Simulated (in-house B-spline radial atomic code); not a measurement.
Ionising neutral flerovium with different functionals

Computed with a B-spline radial code for spherical atoms: scalar-relativistic (spin-free X2C) Hamiltonian, Fermi nucleus of rms radius 6.10357 fm, spin-polarised at highest spin, spherical fractional occupations for the functionals, the average over the highest-spin determinants for Hartree-Fock. The ionisation energy is the difference of two self-consistent energies, [Rn] 5f14 6d10 7s2 7p2 → [Rn] 5f14 6d10 7s2 7p1, without Breit or QED terms; ε is the level of the shell that loses the electron (its least bound occupied spin orbital). There is no spin-orbit coupling in this Hamiltonian.

Hybrids are left out here: with spherical fractional occupations of an open shell their exact exchange keeps a self-interaction that integer-occupation calculations don't have.

| method | rung | ΔSCF (eV) | -ε(7p) (eV) |
| --- | --- | --- | --- |
| Hartree-Fock | Hartree-Fock | 6.13 | 6.41 |
| LDA VWN5 | LDA | 6.82 | 3.86 |
| LDA PW92 | LDA | 6.82 | 3.86 |
| LDA exchange-only | LDA | 6.07 | 3.22 |
| PBE | GGA | 6.62 | 3.70 |
| PBEsol | GGA | 6.66 | 3.74 |
| BLYP | GGA | 6.48 | 3.52 |
| RPBE | GGA | 6.53 | 3.64 |
| PW91 | GGA | ? | ? |
| BP86 | GGA | 6.76 | 3.83 |
| AM05 | GGA | 6.61 | 3.70 |
| OLYP | GGA | 6.32 | 3.42 |
| TPSS | meta-GGA | ? | ? |
| SCAN | meta-GGA | 6.87 | 3.86 |
| r2SCAN | meta-GGA | 6.76 | 3.94 |
| revTPSS | meta-GGA | 6.51 | 3.65 |

(1) What does PW91 give?

(2) What does TPSS give?

Results:

(1) ΔSCF 6.68 eV, and -ε(7p) = 3.76 eV.

(2) ΔSCF 6.52 eV, and -ε(7p) = 3.65 eV.

Cost: 16 timed runs behind this took 0.41 to 0.78 s of wall time each (median 0.45 s), on one thread (processor not recorded).
